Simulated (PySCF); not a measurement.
Intended: H12O6Zn (SMILES [OH2]->[Zn+2](<-[OH2])(<-[OH2])(<-[OH2])(<-[OH2])<-[OH2]), charge +2, singlet, geometry from GFN2-xTB (such geometries of metal compounds can be far from the true shape), HF/STO-3G in PySCF.

The PySCF input:
```python
from pyscf import gto, scf

mol = gto.M(
    atom='''
Zn   -0.00000000   -0.00000000    0.00000000
O    -0.68794774    1.64064429   -0.92214038
H    -1.49271480    1.70775651   -1.44990447
H    -0.27738361    2.51364239   -0.92277461
H    -0.27738361    2.51364239   -0.92277461
O     1.57056726    1.04144287    0.68120766
H     1.61931982    1.52897791    1.51224423
H     2.42176999    1.15066801    0.24051186
O     1.03700290   -0.48888826   -1.64345426
H     1.60028365   -1.26373687   -1.75753068
H     1.06793819    0.00582109   -2.47109831
O    -1.03700290    0.48888826    1.64345426
H    -1.60028365    1.26373687    1.75753068
H    -1.06793819   -0.00582109    2.47109831
O    -1.57056726   -1.04144287   -0.68120766
H    -1.61931982   -1.52897791   -1.51224423
H    -2.42176999   -1.15066801   -0.24051186
O     0.68794774   -1.64064429    0.92214038
H     0.27738361   -2.51364239    0.92277461
H     1.49271480   -1.70775651    1.44990447
''',
    basis='sto-3g',
    charge=2,
    spin=0,
    verbose=4,
)

mf = scf.RHF(mol)
mf.kernel()
```

It wrote (shortened):

```
Traceback (most recent call last):
  File "input.py", line 3, in <module>
    mol = gto.M(
          ^^^^^^
  File "site-packages/pyscf/gto/mole.py", line 119, in M
  File "site-packages/pyscf/gto/mole.py", line 2604, in build
  File "site-packages/pyscf/gto/mole.py", line 2392, in nelec
RuntimeError: Electron number 89 and spin 0 are not consistent
Note mol.spin = 2S = Nalpha - Nbeta, not 2S+1
```

**Question.** Why isn't this the intended calculation, and what should change?

**Answer.** The line of atom 4 was pasted twice. The program stops before any SCF cycle: `RuntimeError: Electron number 89 and spin 0 are not consistent`. Mend: delete the second copy.
```diff
     atom='''
-Zn   -0.00000000   -0.00000000    0.00000000
-O    -0.68794774    1.64064429   -0.92214038
-H    -1.49271480    1.70775651   -1.44990447
-H    -0.27738361    2.51364239   -0.92277461
-H    -0.27738361    2.51364239   -0.92277461
-O     1.57056726    1.04144287    0.68120766
-H     1.61931982    1.52897791    1.51224423
-H     2.42176999    1.15066801    0.24051186
-O     1.03700290   -0.48888826   -1.64345426
-H     1.60028365   -1.26373687   -1.75753068
-H     1.06793819    0.00582109   -2.47109831
-O    -1.03700290    0.48888826    1.64345426
-H    -1.60028365    1.26373687    1.75753068
-H    -1.06793819   -0.00582109    2.47109831
-O    -1.57056726   -1.04144287   -0.68120766
-H    -1.61931982   -1.52897791   -1.51224423
-H    -2.42176999   -1.15066801   -0.24051186
-O     0.68794774   -1.64064429    0.92214038
-H     0.27738361   -2.51364239    0.92277461
-H     1.49271480   -1.70775651    1.44990447
+Zn   -0.000000   -0.000000    0.000000
+O    -0.687948    1.640644   -0.922140
+H    -1.492715    1.707757   -1.449904
+H    -0.277384    2.513642   -0.922775
+O     1.570567    1.041443    0.681208
+H     1.619320    1.528978    1.512244
+H     2.421770    1.150668    0.240512
+O     1.037003   -0.488888   -1.643454
+H     1.600284   -1.263737   -1.757531
+H     1.067938    0.005821   -2.471098
+O    -1.037003    0.488888    1.643454
+H    -1.600284    1.263737    1.757531
+H    -1.067938   -0.005821    2.471098
+O    -1.570567   -1.041443   -0.681208
+H    -1.619320   -1.528978   -1.512244
+H    -2.421770   -1.150668   -0.240512
+O     0.687948   -1.640644    0.922140
+H     0.277384   -2.513642    0.922775
+H     1.492715   -1.707757    1.449904
 ''',
```
The mended run converges to -2206.54639 Eh, though this is not the lowest RHF solution: its SCF passed through -2206.54711 Eh on the way.
